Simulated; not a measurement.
All-electron atom: Hs2+ in [Rn] 5f14 6d(up 3.5, down 1.5) 7s(up 0.5, down 0.5) (fractional occupations, a model configuration).

Method: scalar-relativistic Kohn-Sham, LDA (Slater exchange, Perdew-Wang correlation), spin-polarised, spherical densities, finite nucleus; Fermi nuclear charge, rms radius 5.97 fm (estimated from 0.836 A^(1/3) + 0.57 fm); computed with a radial shooting solver on a logarithmic mesh with Libxc functionals.

Energy parts (eV):
| part | energy |
|---|---|
| total | -1156593.36 |
| kinetic | 1484756.15 |
| electron-nucleus | -3039800.12 |
| Hartree | 415211.87 |
| exchange-correlation | -16761.27 |

Orbitals (lengths in bohr, moments of r in powers of bohr):
orbital  occ.  eigenvalue (eV)       <r^4>
1s down     1        -174019.7   7.859e-08
1s up       1        -174019.7   7.859e-08
2s up       1        -34812.13   9.813e-06
2s down     1        -34812.07   9.813e-06
2p up       3        -26842.49  0.00001108
2p down     3        -26842.43  0.00001108
3s up       1        -9242.581   0.0003474
3s down     1        -9242.555   0.0003474
3p up       3        -7103.848   0.0004877
3p down     3        -7103.822   0.0004877
3d up       5        -5698.886   0.0003892
3d down     5        -5698.845   0.0003892
4s up       1        -2592.244    0.006548
4s down     1        -2592.195    0.006548
4p up       3        -1898.874     0.01021
4p down     3        -1898.827     0.01021
4d up       5        -1364.058     0.01243
4d down     5        -1364.004     0.01243
4f up       7        -851.8351     0.01164
4f down     7        -851.7842     0.01164
5s up       1        -657.6468     0.09781
5s down     1        -657.5420     0.09781
5p up       3        -428.7977      0.1748
5p down     3        -428.6981      0.1748
5d up       5        -237.6950      0.3125
5d down     5        -237.5822      0.3119
6s up       1        -124.6987       1.938
6s down     1        -124.2005       1.920
6p up       3         -67.1163       5.071
6p down     3         -66.2535       5.017
5f up       7         -62.6791       1.013
5f down     7         -62.4281      0.9957
7s up     0.5         -24.5648       67.02
6d up     3.5         -23.8347       26.95
7s down   0.5         -23.6730       70.80
6d down   1.5         -22.7515       28.21

The highest occupied level is 6d down at -22.751 eV. Summed over all electrons, <r^2> = 61.58 bohr^2, which gives a Langevin (diamagnetic) susceptibility term of -48.8 x 10^-6 cm^3/mol. Spin moment in Bohr magnetons: 2. The spin density at the nucleus is -32.21 e/bohr^3 (1s -0.58, 2s -3.16, 3s 0.90, 4s 1.24, 5s -0.08, 6s -54.59, 7s 24.05). The electron density at the nucleus is 2.807e+07 e/bohr^3 (large components only).

Run time: the calculation behind this took 0.36 s of wall time on one thread (processor not recorded).
